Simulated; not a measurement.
Spin states of MnS, started linear. Each multiplicity (2, 4, 6, 8) was relaxed separately from this start (or a copy with other small noise):

```xyz
2

Mn    -0.0188     0.0069    -1.1218
S      0.0188    -0.0069     1.1218
```

Charge 0. Energies are electronic, without zero-point terms. Only these multiplicities were tried. The multiplicity alone is fixed; the spatial state is the one that the search reached.

Question: Which multiplicity is lowest with r2SCAN/def2-TZVP (unrestricted), and by how much?

Answer: Sextet < octet < quartet < doublet. The sextet lies lowest; the octet follows 25.7 kcal/mol above it.

| state | ΔE (kcal/mol) | <S²> | point group | bonding | Hessian |
|---|---|---|---|---|---|
| doublet | 49.6 | 2.55 | C∞v | same bonds | minimum |
| quartet | 31.1 | 4.80 | C∞v | same bonds | minimum |
| sextet | 0.0 | 8.86 | C∞v | same bonds | minimum |
| octet | 25.7 | 15.76 | C∞v | same bonds | minimum |

- doublet: Bond lengths (Å): Mn1–S2 1.989.
- quartet: Bond lengths (Å): Mn1–S2 2.105.
- sextet: Bonds (Å): Mn1–S2 2.041.
- octet: Distances (Å): Mn1–S2 2.352.

doublet: <S²> is 2.55 against 0.75 for a pure state, so the energy is that of a mixture of spin states.
quartet: <S²> is 4.80 against 3.75 for a pure state, so the energy is that of a mixture of spin states.
sextet: <S²> is 8.86 against 8.75 for a pure state.
